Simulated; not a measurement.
Polarisabilities and homonuclear dispersion coefficients (atomic units). All-electron calculation, scalar-relativistic Kohn-Sham, PBE, spin-unpolarised, spherical densities, finite nucleus; Fermi nuclear charge, rms radius of each element as measured or else 0.836 A^(1/3) + 0.57 fm. Program: a radial shooting solver on a logarithmic mesh with Libxc functionals. Response by self-consistent Sternheimer equations with the Hartree and adiabatic LDA kernel, the relativistic mass of each level held fixed and spin-orbit coupling left out. For heavy and open-shell atoms this level of theory can miss by tens of per cent. "Uncoupled" leaves out the induced potential. Quadrupole and octupole values are given only where no p, d or f shell is open.

species      configuration  alpha1 (bohr^3)  alpha1, uncoupled  alpha2 (bohr^5)  alpha3 (bohr^7)     C6    C8  recommended alpha1
Re+      [Xe] 4f14 5d5 6s1            31.36              55.67                -                -  266.4     -                   -
Sg       [Rn] 5f14 6d4 7s2            67.02              141.5                -                -  858.8     -            40 +/- 4
Rb+                   [Kr]            9.471              14.84            38.74            340.8  57.56  1284                   -

Recommended values: Schwerdtfeger and Nagle, table of static dipole polarisabilities (2023 update), measured or computed.

Beside tabulated values, note that spin-unpolarised runs miss the spin-polarisation part of the exchange energy of open shells.

Time and hardware: 3 timed runs behind this took 0.65 to 2.1 s of wall time each, on one thread (processor not recorded).
